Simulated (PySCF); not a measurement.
Cost against size for one kind of job: PySCF 2.14.0, density-fitted response routines, GIAO PBE0/pcSseg-1 NMR shielding, non-relativistic, gas phase; work: shieldings, charges and field gradients. Hardware: an Arm Neoverse N1 with one thread, no GPU, shared host. Times come from a shared host and carry two figures at best. Peak memory is the resident size of the whole Python process, interpreter and libraries included.

```json
{"species (SMILES)": "C=N/C([SiH2]F)=C(\\[SiH3])C#N", "atoms": "16", "electrons": "82", "basis functions": "202", "SCF cycles": "14", "wall time": "61 s", "peak memory": "0.91 GiB"}
{"species (SMILES)": "C/C(C=O)=N/[Si@H](O)O[SiH3]", "atoms": "18", "electrons": "86", "basis functions": "212", "SCF cycles": "15", "wall time": "84 s", "peak memory": "0.98 GiB"}
{"species (SMILES)": "C=C[CH2][Al@H-]1[Cl+][Al@@-]([F])([Cl])[Cl+]1", "atoms": "15", "electrons": "110", "basis functions": "218", "SCF cycles": "13", "wall time": "?", "peak memory": "?"}
{"species (SMILES)": "CB(C)C#C/C(F)=C(/F)Br", "atoms": "16", "electrons": "100", "basis functions": "224", "SCF cycles": "14", "wall time": "98 s", "peak memory": "1.0 GiB"}
{"species (SMILES)": "C[O][GaH2-][N+]#C[C@@H](C)C=O", "atoms": "19", "electrons": "94", "basis functions": "227", "SCF cycles": "14", "wall time": "1.8 min", "peak memory": "1.0 GiB"}
{"species (SMILES)": "C[C@@H](B(N)N)[C@@H](C)C(=O)O", "atoms": "23", "electrons": "78", "basis functions": "235", "SCF cycles": "14", "wall time": "1.7 min", "peak memory": "1.1 GiB"}
```

**Question.** Estimate the withheld figures.

**Answer.** `C=C[CH2][Al@H-]1[Cl+][Al@@-]([F])([Cl])[Cl+]1`: 80 s, 0.92 GiB.
